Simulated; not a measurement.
Neutral livermorium, 116 electrons, occupied as [Rn] 5f14 6d10 7s2 7p4 (a chosen configuration; the ground configuration is not known).

Calculated with a radial shooting solver on a logarithmic mesh with Libxc functionals: Dirac Kohn-Sham, PBE, spin-unpolarised, spherical densities, point nucleus; open shells fill j = l - 1/2 first.

Energy parts (hartree):
| part | energy |
|---|---|
| total | -52515.6022 |
| kinetic | 81602.4757 |
| electron-nucleus | -151727.5657 |
| Hartree | 18372.2816 |
| exchange-correlation | -762.7938 |

Orbitals (lengths in bohr, moments of r in powers of bohr; <r^-3> diverges for s and p1/2):
orbital  occ.  eigenvalue (hartree)   <1/r>  <r^-3>      <r^2>       <r>  small-component weight
1s1/2       2             -7849.027   215.8       -  0.0001205  0.009004                2.31e-01
2s1/2       2             -1625.829   58.53       -   0.001705   0.03703                5.75e-02
2p1/2       2             -1574.216   57.90       -   0.001087   0.02852                5.76e-02
2p3/2       4             -1079.918   29.99   85050   0.002243   0.04282                4.19e-02
3s1/2       2             -438.9847   19.97       -    0.01145   0.09917                2.02e-02
3p1/2       2             -416.6863   19.71       -    0.01001   0.09170                2.01e-02
3p3/2       4             -296.2185   12.28   23540    0.01604    0.1172                1.54e-02
3d3/2       4             -266.4849   12.18    4275    0.01168   0.09967                1.53e-02
3d5/2       6             -247.1589   11.21    2749    0.01318    0.1064                1.44e-02
4s1/2       2             -127.8629   8.351       -    0.05162    0.2132                7.92e-03
4p1/2       2             -117.4255   8.175       -    0.05016    0.2092                7.79e-03
4p3/2       4             -82.68001   5.669    7022    0.07415    0.2553                5.99e-03
4d3/2       4             -68.09459   5.502    1256    0.06991    0.2463                5.75e-03
4d5/2       6             -62.79118   5.152   776.3    0.07651    0.2580                5.40e-03
4f5/2       6             -43.70674   4.944   213.6    0.06467    0.2369                5.04e-03
4f7/2       8             -42.12824   4.814   191.9    0.06754    0.2424                4.90e-03
5s1/2       2             -34.58098   3.831       -     0.1974    0.4197                3.06e-03
5p1/2       2             -29.95556   3.693       -     0.2047    0.4264                2.93e-03
5p3/2       4             -19.74924   2.728    2058     0.2975    0.5148                2.19e-03
5d3/2       4             -13.49922   2.530   337.0     0.3301    0.5399                1.95e-03
5d5/2       6             -12.11286   2.386   203.8     0.3611    0.5649                1.81e-03
6s1/2       2              -6.99613   1.729       -     0.7828    0.8385                9.74e-04
6p1/2       2              -5.27212   1.605       -     0.8830    0.8890                8.67e-04
5f5/2       6              -4.65225   2.043   43.69     0.4661    0.6350                1.38e-03
5f7/2       8              -4.33953   1.990   38.62     0.4881    0.6499                1.33e-03
6p3/2       4              -2.94146   1.195   440.9      1.375     1.109                5.72e-04
6d3/2       4              -1.02154  0.9562   51.17      2.123     1.366                3.75e-04
6d5/2       6              -0.81874  0.8877   29.06      2.438     1.461                3.28e-04
7s1/2       2              -0.75639  0.6699       -      4.326     1.963                1.85e-04
7p1/2       2              -0.35881  0.5492       -      6.380     2.365                1.23e-04
7p3/2       2              -0.13071  0.3639   33.29      13.98     3.469                5.25e-05

The highest occupied level is 7p3/2 at -3.557 eV. Summed over all electrons, <r^2> = 95.92 bohr^2, which gives a Langevin (diamagnetic) susceptibility term of -76 x 10^-6 cm^3/mol. The density falls to 0.001 e/bohr^3 at r = 4.85 bohr.

The calculation behind this took 0.25 s of wall time on one thread (processor not recorded).
